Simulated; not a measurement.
The numbers below are computed, except where a source is named.
Ionisation ladder of rubidium, from Rb XXIII to Rb XXXVII. Each ion is in the ground configuration listed by NIST, and IE = E(next ion) - E(this ion), with E = 0 for the bare nucleus. Code: a radial shooting solver on a logarithmic mesh with Libxc functionals. Model: Dirac Kohn-Sham, BLYP, spin-unpolarised, spherical densities, finite nucleus; open shells fill j = l - 1/2 first; Fermi nuclear charge, rms radius 4.2036 fm.

| species | configuration | E (hartree) | IE, Delta-SCF (eV) | IE, NIST (eV) | kind | error (eV) |
|---|---|---|---|---|---|---|
| Rb XXIII | [Ne] 3s2 3p3 | -2680.48320 | 1013.4 | 1024 | semi-emp. | -10.6 |
| Rb XXIV | [Ne] 3s2 3p2 | -2643.23977 | 1080.7 | 1080 | semi-emp. | +0.7 |
| Rb XXV | [Ne] 3s2 3p1 | -2603.52309 | 1134.6 | 1125 | semi-emp. | +9.6 |
| Rb XXVI | [Ne] 3s2 | -2561.82564 | 1245.2 | 1243 | semi-emp. | +2.7 |
| Rb XXVII | [Ne] 3s1 | -2516.06526 | 1296.1 | 1294.6 | semi-emp. | +1.5 |
| Rb XXVIII | [Ne] | -2468.43398 | 3135.5 | 3133 | semi-emp. | +2.2 |
| Rb XXIX | [He] 2s2 2p5 | -2353.20757 | 3287.3 | 3281 | semi-emp. | +6.3 |
| Rb XXX | [He] 2s2 2p4 | -2232.39970 | 3441.5 | 3443 | semi-emp. | -1.5 |
| Rb XXXI | [He] 2s2 2p3 | -2105.92822 | 3597.6 | 3600 | semi-emp. | -2.4 |
| Rb XXXII | [He] 2s2 2p2 | -1973.71990 | 3828.2 | 3815 | semi-emp. | +13.2 |
| Rb XXXIII | [He] 2s2 2p1 | -1833.03475 | 3990.9 | 3988 | semi-emp. | +2.9 |
| Rb XXXIV | [He] 2s2 | -1686.37056 | 4224.7 | 4214 | semi-emp. | +10.7 |
| Rb XXXV | [He] 2s1 | -1531.11497 | 4353.3 | 4356.9 | theory | -3.5 |
| Rb XXXVI | [He] | -1371.13337 | 18386.8 | 18305.9 | theory | +80.9 |
| Rb XXXVII | 1s1 | -695.43239 | 18923.7 | 18965.5 | theory | -41.9 |

Reference values: NIST Atomic Spectra Database (exp. = measured, semi-emp. = semi-empirical, theory = theoretical value adopted there). Errors are taken from the NIST values before rounding. The ionisation energy per charge of the ion left behind rises most, in proportion, at Rb XXXVI ([He]), from 124.38 to 510.74 eV. Against the entries that are not theoretical the mean signed error is +0.1 % and the largest -1.0 %. Spin polarisation and multiplet splitting are left out, so open shells lie too high by an amount that depends on their filling.

Beside tabulated values, note that spin-unpolarised runs miss the spin-polarisation part of the exchange energy of open shells.

Timing: 15 timed runs behind this took 0.02 to 0.05 s of wall time each (median 0.03 s), on one thread (processor not recorded).
